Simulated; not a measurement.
**Ligand exchange: GaH3 + C2H9BN2 → GaH2(NH2) + C2H8BN**

Species: GaH3 `[GaH3]`, singlet; C2H9BN2 `CN(C)BN`, singlet; GaH2(NH2), singlet; C2H8BN `BN(C)C`, singlet. The partners trade H for NH2: Ga–H and B–NH2 bonds give way to Ga–NH2 and B–H.

Shapes, held fixed at every level: PBE0-D4/def2-TZVP. Flexible molecules stand in one conformer, not always the lowest. Programs: an electronic-structure code. The zero-point and thermal change to 298 K, harmonic and unscaled (PBE0-D4/def2-TZVP), is +3.4 kJ/mol.

| level | kind | ΔH(298 K) (kJ/mol) | less CCSD(T)/def2-TZVPP |
| --- | --- | --- | --- |
| HF/def2-SVP | Hartree–Fock | +46.1 | +22.9 |
| SPW92/def2-TZVPP | LDA | +36.7 | +13.5 |
| PBE-D4/def2-TZVPP | GGA | +30.6 | +7.4 |
| r2SCAN-D4/def2-TZVPP | meta-GGA | +30.1 | +6.9 |
| B3LYP-D4/def2-TZVPP | global hybrid | +31.5 | +8.3 |
| MP2/def2-SVP | perturbation theory | +30.6 | +7.4 |
| CCSD/def2-TZVPP | coupled cluster or CI | +25.4 | +2.2 |
| CCSD(T)/def2-TZVPP | coupled cluster or CI | +23.2 | 0.0 |

The highest level, CCSD(T)/def2-TZVPP, gives ΔH(298 K) = +23.2 kJ/mol; the levels span +23.2 to +46.1. The column of differences is taken from that level and isn't an error. No measured value is set beside it here. Relativity is left out for Ga unless named. Correlated rows may include outer-core shells of Ga, which these sets cover unevenly.

Run times: 28 timed runs behind this (inputs of 4 to 14 atoms) took 0.25 s to 5 min of wall time each (median 2.8 s), on 2 to 4 threads of AMD EPYC 9R45 (where recorded). Among them: PBE-D4/def2-TZVPP single point (4 runs), 0.4 to 6.5 s each; CCSD(T)/def2-TZVPP single point (4 runs), 2.7 s to 3.8 min each. This isn't a like-for-like benchmark. Some hosts were shared, and the program was a development build.
